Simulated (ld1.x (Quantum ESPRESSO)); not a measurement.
protactinium TM: all-electron and pseudo phase curves

```json
{
  "Element": "Pa",
  "Generator": "ld1.x (Quantum ESPRESSO) 7.5",
  "Type": "norm-conserving Troullier–Martins (Kleinman–Bylander form)",
  "Functional": "BP86",
  "Relativity": "scalar-relativistic",
  "Frozen core": "[Rn]",
  "Valence charge": "5",
  "Reference configuration": "5f2 6d1 7s1 7p0 (charge +1)",
  "Partial waves": "7s (bound): rc 3.40 bohr; 7p (bound, empty): rc 4.15 bohr; 6d (bound): rc 3.50 bohr; 5f (bound): rc 1.40 bohr",
  "Local potential": "the f channel",
  "Core correction": "Bessel-smoothed model core inside 1.30 bohr"
}
```

The phase is arctan(r·u′/u) with u = r·R(r), unwrapped; energies in Ry, scanned from -3 to 5 Ry. A pole is an energy at which the radial function vanishes at the test radius. The pseudo phase is shifted by a multiple of π to meet the all-electron one at the reference energy, and phase errors are pseudo minus all-electron; the curves can meet again beyond the range given. Levels narrower than the energy grid can be missing from the lists of poles. Where the grid stepped over a known ghost or core level, its pole and its step of π were put in at the level’s energy.

```
channel  radius (bohr)  reference energy (Ry)  poles, all-electron       poles, pseudo  unbroken range about the reference energy with phases within 0.05 rad  phase error 1 Ry above the reference energy (rad)
      s           4.52                  -0.69          -0.23, 2.77   -0.25, 1.47, 4.29                                                              below 0.3                                             -0.054
      p           4.52                  -0.40    -2.08, 0.53, 3.84   -2.15, 0.43, 2.67                                                            -2.0 to 0.7                                             -0.036
      d           4.52                  -0.59          -0.42, 1.83  -2.67, -0.42, 1.82                                                            -2.7 to 3.1                                             +0.003
      f           4.52                  -0.62    -0.60, 1.16, 3.89   -0.60, 1.17, 3.90                                                        the whole range                                             +0.002
```

Note: ghost states, extra bound levels that the all-electron valence spectrum of the same l lacks: s at -394.4 eV, p at -254.0 eV, s at -101.5 eV, d at -36.3 eV, p at -29.4 eV. A true bound ghost makes a file unfit for plane-wave use.

Phases in the d channel:

```
E (Ry)  all-electron  pseudo
 -3.00         1.431   4.573
 -2.76         1.424   4.565
 -2.52         1.415   1.415
 -2.28         1.405   1.405
 -2.04         1.392   1.392
 -1.80         1.375   1.375
 -1.56         1.352   1.352
 -1.32         1.317   1.317
 -1.08         1.252   1.252
 -0.84         1.053   1.053
 -0.60        -1.013  -1.013
 -0.36        -1.631  -1.631
 -0.12        -1.778  -1.778
  0.12        -1.931  -1.930
  0.36        -2.279  -2.277
  0.60        -3.482  -3.479
  0.84        -4.288  -4.288
  1.08        -4.510  -4.510
  1.32        -4.607  -4.608
  1.56        -4.666  -4.667
  1.80        -4.708  -4.709
  2.04        -4.744  -4.746
  2.28        -4.779  -4.782
  2.52        -4.819  -4.824
  2.76        -4.873  -4.883
  3.00        -4.966  -4.989
  3.24        -5.195  -5.291
  3.48        -6.222  -6.651
  3.72        -7.359  -7.462
  3.96        -7.609  -7.647
  4.20        -7.704  -7.725
  4.44        -7.755  -7.770
  4.68        -7.788  -7.801
  4.92        -7.812  -7.824
```

Run time: the run behind this needed 3.5 s on one thread (processor not recorded).
